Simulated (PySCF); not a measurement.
Isomers of C3H8O3Si2.

All values: PBE0/pcSseg-1 (PySCF) at GFN2-xTB geometries, gas phase, one conformer each.

Question: Rank by the lowest IAO charge on any atom, lowest value first.
A. `[OH:1][Si@H:2]1[O:3][SiH2:4][C:5]2([CH2:6][CH2:7]2)[O:8]1` with H–O1–Si2–O3 -59°, O1–Si2–O3–Si4 132°, Si2–O3–Si4–C5 -5°, O3–Si4–C5–C6 138°, Si4–C5–C6–C7 115°
B. `[CH3:1][Si@H:2]1[O:3][CH2:4][C:5](=[O:6])[O:7][SiH2:8]1` with C1–Si2–O3–C4 168°, Si2–O3–C4–C5 -63°, O3–C4–C5–O6 -149°, C4–C5–O7–Si8 5°
C. `[CH2:1]=[CH:2][O:3][Si@@:4]([OH:5])([SiH3:6])[CH:7]=[O:8]` with C1–C2–O3–Si4 5°, C2–O3–Si4–O5 -68°, O3–Si4–O5–H -154°, O3–Si4–C7–O8 165°
D. `[O:1]=[CH:2][Si@@H:3]1[CH2:4][C@@H:5]1[SiH:6]([OH:7])[OH:8]` with O1–C2–Si3–C4 36°, C4–C5–Si6–O7 -163°, C5–Si6–O7–H 170°, C5–Si6–O8–H -38°
E. `[CH:1]#[C:2][SiH2:3][O:4][Si@H:5]([OH:6])[O:7][CH3:8]` with C2–Si3–O4–Si5 -52°, Si3–O4–Si5–O6 26°, O4–Si5–O6–H 44°, O4–Si5–O7–C8 174°

Answer: A (-0.898 e), E (-0.883 e), D (-0.809 e), C (-0.788 e), B (-0.717 e).

Question: Rank by HOMO–LUMO gap, lowest first.
A. `[CH3:1][Si@H:2]1[O:3][CH2:4][C:5](=[O:6])[O:7][SiH2:8]1` with C1–Si2–O3–C4 168°, Si2–O3–C4–C5 -63°, O3–C4–C5–O6 -149°, C4–C5–O7–Si8 5°
B. `[O:1]=[CH:2][Si@@H:3]1[CH2:4][C@@H:5]1[SiH:6]([OH:7])[OH:8]` with O1–C2–Si3–C4 36°, C4–C5–Si6–O7 -163°, C5–Si6–O7–H 170°, C5–Si6–O8–H -38°
C. `[CH2:1]=[CH:2][O:3][Si@@:4]([OH:5])([SiH3:6])[CH:7]=[O:8]` with C1–C2–O3–Si4 5°, C2–O3–Si4–O5 -68°, O3–Si4–O5–H -154°, O3–Si4–C7–O8 165°
D. `[OH:1][Si@H:2]1[O:3][SiH2:4][C:5]2([CH2:6][CH2:7]2)[O:8]1` with H–O1–Si2–O3 -59°, O1–Si2–O3–Si4 132°, Si2–O3–Si4–C5 -5°, O3–Si4–C5–C6 138°, Si4–C5–C6–C7 115°
E. `[CH:1]#[C:2][SiH2:3][O:4][Si@H:5]([OH:6])[O:7][CH3:8]` with C2–Si3–O4–Si5 -52°, Si3–O4–Si5–O6 26°, O4–Si5–O6–H 44°, O4–Si5–O7–C8 174°

Answer: B (4.87 eV), C (5.17 eV), A (6.39 eV), D (7.63 eV), E (7.90 eV).

Question: Rank by HOMO energy, lowest first.
A. `[O:1]=[CH:2][Si@@H:3]1[CH2:4][C@@H:5]1[SiH:6]([OH:7])[OH:8]` with O1–C2–Si3–C4 36°, C4–C5–Si6–O7 -163°, C5–Si6–O7–H 170°, C5–Si6–O8–H -38°
B. `[CH3:1][Si@@H:2]1[O:3][SiH2:4][CH2:5][C:6](=[O:7])[O:8]1` with C1–Si2–O3–Si4 -132°, Si2–O3–Si4–C5 -8°, O3–Si4–C5–C6 45°, Si4–C5–C6–O7 114°
C. `[CH2:1]=[CH:2][O:3][Si@@:4]([OH:5])([SiH3:6])[CH:7]=[O:8]` with C1–C2–O3–Si4 5°, C2–O3–Si4–O5 -68°, O3–Si4–O5–H -154°, O3–Si4–C7–O8 165°
D. `[CH:1]#[C:2][SiH2:3][O:4][Si@H:5]([OH:6])[O:7][CH3:8]` with C2–Si3–O4–Si5 -52°, Si3–O4–Si5–O6 26°, O4–Si5–O6–H 44°, O4–Si5–O7–C8 174°
E. `[OH:1][Si@H:2]1[O:3][SiH2:4][C:5]2([CH2:6][CH2:7]2)[O:8]1` with H–O1–Si2–O3 -59°, O1–Si2–O3–Si4 132°, Si2–O3–Si4–C5 -5°, O3–Si4–C5–C6 138°, Si4–C5–C6–C7 115°

Answer: D (-8.32 eV), B (-7.93 eV), E (-7.50 eV), A (-7.14 eV), C (-6.94 eV).

All values together:

```tsv
SMILES	μ (D)	HOMO (eV)	LUMO (eV)	lowest IAO charge (e)	highest IAO charge (e)	lowest Hirshfeld charge (e)	highest Hirshfeld charge (e)
C[Si@@H]1O[SiH2]CC(=O)O1	3.02	-7.93	-0.32	-0.889 (O)	+1.329 (Si)	-0.314 (O)	+0.492 (Si)
C=CO[Si@@](O)([SiH3])C=O	1.42	-6.94	-1.77	-0.788 (O)	+1.166 (Si)	-0.304 (O)	+0.407 (Si)
C#C[SiH2]O[Si@H](O)OC	1.54	-8.32	-0.41	-0.883 (O)	+1.499 (Si)	-0.313 (O)	+0.500 (Si)
O=C[Si@@H]1C[C@@H]1[SiH](O)O	2.74	-7.14	-2.27	-0.809 (O)	+1.327 (Si)	-0.323 (O)	+0.443 (Si)
O[Si@H]1O[SiH2]C2(CC2)O1	2.25	-7.50	0.13	-0.898 (O)	+1.484 (Si)	-0.324 (O)	+0.505 (Si)
C[Si@H]1OCC(=O)O[SiH2]1	4.70	-7.50	-1.11	-0.717 (C)	+0.852 (Si)	-0.268 (O)	+0.341 (Si)
```

Conformers: `[CH3:1][Si@@H:2]1[O:3][SiH2:4][CH2:5][C:6](=[O:7])[O:8]1` with C1–Si2–O3–Si4 -132°, Si2–O3–Si4–C5 -8°, O3–Si4–C5–C6 45°, Si4–C5–C6–O7 114°; `[CH2:1]=[CH:2][O:3][Si@@:4]([OH:5])([SiH3:6])[CH:7]=[O:8]` with C1–C2–O3–Si4 5°, C2–O3–Si4–O5 -68°, O3–Si4–O5–H -154°, O3–Si4–C7–O8 165°; `[CH:1]#[C:2][SiH2:3][O:4][Si@H:5]([OH:6])[O:7][CH3:8]` with C2–Si3–O4–Si5 -52°, Si3–O4–Si5–O6 26°, O4–Si5–O6–H 44°, O4–Si5–O7–C8 174°; `[O:1]=[CH:2][Si@@H:3]1[CH2:4][C@@H:5]1[SiH:6]([OH:7])[OH:8]` with O1–C2–Si3–C4 36°, C4–C5–Si6–O7 -163°, C5–Si6–O7–H 170°, C5–Si6–O8–H -38°; `[OH:1][Si@H:2]1[O:3][SiH2:4][C:5]2([CH2:6][CH2:7]2)[O:8]1` with H–O1–Si2–O3 -59°, O1–Si2–O3–Si4 132°, Si2–O3–Si4–C5 -5°, O3–Si4–C5–C6 138°, Si4–C5–C6–C7 115°; `[CH3:1][Si@H:2]1[O:3][CH2:4][C:5](=[O:6])[O:7][SiH2:8]1` with C1–Si2–O3–C4 168°, Si2–O3–C4–C5 -63°, O3–C4–C5–O6 -149°, C4–C5–O7–Si8 5°.

Time and hardware: 6 timed runs behind this (PBE0/pcSseg-1 NMR shielding; inputs of 16 atoms) needed 28 to 77 s of wall time each (median 63 s), on one thread of Arm Neoverse N1 or Arm Neoverse V1 (where recorded). Some hosts were shared with other jobs.
